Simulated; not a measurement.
A set of 12 reactions (redistribution), with CCSD(T)/CBS values in kJ/mol:

```
                                                                                                                             reaction      ΔE
                                   `[OH][GeH]([SiH3])[SiH3]` + `O[SiH](F)[SiH2]S` → `O[SiH](F)[SiH2][SiH3]` + `[OH][GeH]([SiH3])[SH]`     5.2
`[OH][Mo]([OH])([OH])([OH])([F])[Cl]` + `[O]=[W](=[O])([OH])[Cl]` → `[OH][Mo]([OH])([OH])([OH])([OH])[F]` + `[O]=[W](=[O])([Cl])[Cl]`     4.0
                                                   `[F][AlH][CH2]S` + `C[Si@H]1C[C@H]1Cl` → `[CH3][AlH][CH2]S` + `F[Si@H]1C[C@@H]1Cl`    52.3
                                                                        `CB1O[SiH2]1` + `NC1O[SiH2]1` → `NB1O[SiH2]1` + `CC1O[SiH2]1`  -106.3
                                                                                `[SiH3]NCBCl` + `O[SiH3]` → `[SiH3]BCl` + `OCN[SiH3]`   161.8
                                                                                `CB1O[SiH2]1` + `N[AsH]O` → `CB1O[SiH]1N` + `O[AsH2]`   -65.4
                                                            `OP[SiH2][GaH2]` + `[SiH3]C[SeH]` → `[SiH3][CH2][GaH2]` + `OP[SiH2][SeH]`   -61.1
                                              `O[SiH](O)O[SiH](F)F` + `O[SiH](O)S[SiH3]` → `O[SiH](O)S[SiH](O)O` + `F[SiH](F)O[SiH3]`    14.4
                                                                               `OBCl` + `S=C[NH][InH2]` → `OB(Cl)C=S` + `[NH2][InH2]`    24.7
                                                          `[F][GeH2][SiH3]` + `C[SiH2]O[SiH3]` → `[F][GeH2][SiH2][SiH3]` + `C[SiH2]O`    96.8
                                                `C[N](C)[Au]` + `[OH][In]([SH])[O][SiH3]` → `[SH][Au]` + `C[N](C)[In]([OH])[O][SiH3]`   -28.6
                                                            `C#[C][Al]([F])[Cl]` + `N#CB(Cl)Cl` → `C#[C][Al]([Cl])[Cl]` + `N#CB(F)Cl`   -30.1
```

Isolated molecules relaxed with PBE0-D4/def2-TZVP; ΔE leaves out vibrations. CBS: MP2 limit from def2 TZ/QZ plus the TZ coupled-cluster correction, frozen cores. This one scheme is used for every species. DFT in def2-TZVPP. B3LYP here is the variant with VWN-RPA as its local correlation; programs differ in this. def2 core potentials past Kr. For As, Au, Ga, Ge, In, Mo, Se, W outer-core shells are correlated without core-valence functions, which leaves a few kJ/mol of doubt a bond. Scalar relativity is left out up to krypton. Each species was taken in one conformer, which may not be the lowest. Close contacts that the SMILES don't draw, and that count in the energies: S···Al 2.50 Å in `[CH3][AlH][CH2]S`; Ga···O 2.19 Å in `OP[SiH2][GaH2]`.

(1) Give the mean, mean absolute and largest difference (level minus CCSD(T)/CBS, kJ/mol) for: PBE-D4, r2SCAN-D4, B3LYP-D4, ωB97X-V, PBE, B3LYP, MP2/def2-TZVPP, SCS-MP2/def2-TZVPP, CCSD/def2-TZVPP, CCSD(T)/def2-TZVPP, HF/def2-QZVPP, MP2/def2-QZVPP, SCS-MP2/def2-QZVPP, CCSD/CBS(def2). (Best estimate.)

The largest T1 diagnostic in the set is 0.029, for `C[N](C)[Au]` (customary mark 0.02).

CCSD(T)/CBS is a level of theory with its own doubt, and the functionals carry their triple-zeta basis error, so these figures describe this set and don't rank the functionals.

## Answers

(1) The calculation gave: 
```json
{"level": "PBE-D4", "mean": "-0.2", "mean absolute": "9.9", "largest": "-26.2"}
{"level": "r2SCAN-D4", "mean": "0.9", "mean absolute": "5.8", "largest": "17.4"}
{"level": "B3LYP-D4", "mean": "1.5", "mean absolute": "3.1", "largest": "13.9"}
{"level": "ωB97X-V", "mean": "-0.8", "mean absolute": "3.7", "largest": "-10.0"}
{"level": "PBE", "mean": "-0.4", "mean absolute": "10.0", "largest": "-25.1"}
{"level": "B3LYP", "mean": "1.0", "mean absolute": "3.6", "largest": "15.3"}
{"level": "MP2/def2-TZVPP", "mean": "2.1", "mean absolute": "4.1", "largest": "11.2"}
{"level": "SCS-MP2/def2-TZVPP", "mean": "2.3", "mean absolute": "3.8", "largest": "12.5"}
{"level": "CCSD/def2-TZVPP", "mean": "-0.1", "mean absolute": "2.5", "largest": "5.4"}
{"level": "CCSD(T)/def2-TZVPP", "mean": "0.4", "mean absolute": "2.9", "largest": "9.1"}
{"level": "HF/def2-QZVPP", "mean": "-0.9", "mean absolute": "14.1", "largest": "-34.2"}
{"level": "MP2/def2-QZVPP", "mean": "1.9", "mean absolute": "4.3", "largest": "12.8"}
{"level": "SCS-MP2/def2-QZVPP", "mean": "2.0", "mean absolute": "3.8", "largest": "13.2"}
{"level": "CCSD/CBS(def2)", "mean": "-0.5", "mean absolute": "2.7", "largest": "-8.6"}
```

Wall times of runs on species here (3 to 17 atoms): PBE-D4/def2-TZVPP single point (47 runs), 0.9 to 12 s each on 2 to 4 threads, plus one NVIDIA H100 GPU for 5 of the runs; r2SCAN-D4/def2-TZVPP single point (47 runs), 1.6 to 9.5 s each on 2 to 4 threads, plus one NVIDIA H100 GPU for 5 of the runs; wB97X-V/def2-TZVPP single point (47 runs), 2.4 to 15 s each on 2 to 4 threads, plus one NVIDIA H100 GPU for 5 of the runs; CCSD(T)/def2-QZVPP single point (8 runs), 4.1 s to 4.8 min each on 2 threads, plus one NVIDIA H100 GPU for 7 of the runs; PBE0-D4/def2-TZVP relaxation (47 runs), 6 s to 2.2 min each on 2 to 4 threads, plus one NVIDIA H100 GPU for 6 of the runs; PBE0-D4/def2-TZVP vibrational analysis (38 runs), 16 s to 6.1 min each on 2 to 4 threads, plus one NVIDIA H100 GPU for 4 of the runs. They ran on various AMD EPYC, Arm Neoverse and Intel Xeon processors (where recorded). Some hosts and some GPUs were shared, so the times are rough. The program was a development build.
